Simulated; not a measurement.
The numbers below are computed, except where a source is named.
Mo3+, configuration [Kr] 4d3. Level of theory: scalar-relativistic Kohn-Sham, XLYP, spin-polarised, spherical densities, finite nucleus; open shells are filled with parallel spins first (spin-orbit coupling, left out, can overturn this in heavy ions); Fermi nuclear charge, rms radius 4.4091 fm (a radial shooting solver on a logarithmic mesh with Libxc functionals).

Local quantities along the radius. ELF = 1/(1 + alpha^2) is the electron localisation function; alpha = (tau - tau_W)/tau_unif compares the Pauli kinetic energy density with that of the uniform gas (summed over spins). tau is taken from the large components.

```
   r/bohr * ELF (the largest magnitude, 1, reaches the edge; | marks zero)
  0.00241 |                                                      *
 0.003189 |                                                      *
 0.004219 |                                                      *
 0.005582 |                                                      *
 0.007445 |                                                      *
 0.009851 |                                                      *
  0.01303 |                                                      *
  0.01725 |                                                     *
  0.02282 |                                                   *
  0.03044 |                                           *
  0.04027 |                         *
  0.05328 |                *
   0.0705 |                        *
  0.09328 |                                      *
   0.1234 |                                         *
   0.1646 |                           *
   0.2178 |               *
   0.2882 |                              *
   0.3813 |                                          *
   0.5045 |                                   *
   0.6675 |           *
   0.8903 |                      *
    1.178 |                                          *
    1.559 |                                    *
    2.062 |                 *
    2.729 |    *
    3.611 |*
    4.816 *
```

On this mesh the ELF has minima near r = 0.053, 0.22, 0.77 bohr, which separate the shells, and maxima near 0.11 (0.77), 0.38 (0.77), 1.2 (0.78).

Self-consistent cycle (total energy in hartree, residual of the potential): 1: -4040.121479, 1e+01; 2: -4045.724617, 5e+00; 3: -4047.769981, 5e-01; 4: -4047.781789, 3e-01; 5: -4047.790115, 6e-03; 6: -4047.790031, 2e-03; 7: -4047.790032, 2e-04; 8: -4047.790032, 1e-04; 9: -4047.790032, 1e-04; 10: -4047.790032, 3e-05; 11: -4047.790032, 3e-06; 12: -4047.790032, 1e-06; 13: -4047.790032, 2e-07; 14: -4047.790032, 3e-07; 15: -4047.790032, 2e-08; 16: -4047.790032, 1e-08; 17: -4047.790032, 2e-08; 18: -4047.790032, 3e-09.

Timing: the calculation behind this took 0.21 s (wall time) on one thread of Arm Neoverse V2. The host was shared, so the time is rough.
